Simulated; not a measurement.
The structure below was handed to an optimiser as a first guess. [Si(OH)4]+ (intended: bonds 4 H–O, 4 O–Si), positions of O1 and Si2 exchanged.

```xyz
9

O      0.0000     0.0000     0.0000
Si     0.7073     1.1927    -0.8467
O     -1.0380     0.7117     1.0274
O     -0.6744    -1.0036    -1.0852
O      1.0051    -0.9008     0.9044
H      0.9875     1.9751    -0.3813
H     -1.4025     0.1914     1.7372
H     -1.1433    -0.6254    -1.8230
H      1.5583    -1.5411     0.4670
```
Charge +1, spin multiplicity 2.

Problem. Where does a relaxation with PBE0/def2-TZVP, unrestricted take it?

Solution. After 52 energy evaluations the energy has fallen by 447.8 kcal/mol and it rearranges. Against the start: Newly counted as bonds: O1–O4 (1.62 → 1.30 Å), Si2–O3 (2.61 → 1.58 Å), Si2–O5 (2.75 → 1.58 Å). The end point (Cs): minimum.

Final geometry:
```xyz
9

O     -0.6808    -0.6059    -0.8192
Si     0.4130     0.4504     0.3282
O     -0.6861     0.9288     1.3646
O     -0.7285    -0.1562    -2.0340
O      1.5307    -0.6178     0.6765
H      0.8503     1.4876    -0.5945
H     -0.9715     0.5398     2.1943
H     -1.3158    -0.7825    -2.5172
H      1.5886    -1.2442     1.4013
```

Another start of this set ends 79.3 kcal/mol lower at this level (the intended structure, bonds 4 H–O, 4 O–Si; C2). At the end point <S²> = 0.75. Bonds are judged by distance (1.2 times the sum of covalent radii, 1.32 for bridging hydrogen, 1.5 where pieces are held stiffly; atoms across a flat four-ring of two O, N, S or halogen bridges, and doubly bridged s-block atoms, are not joined).
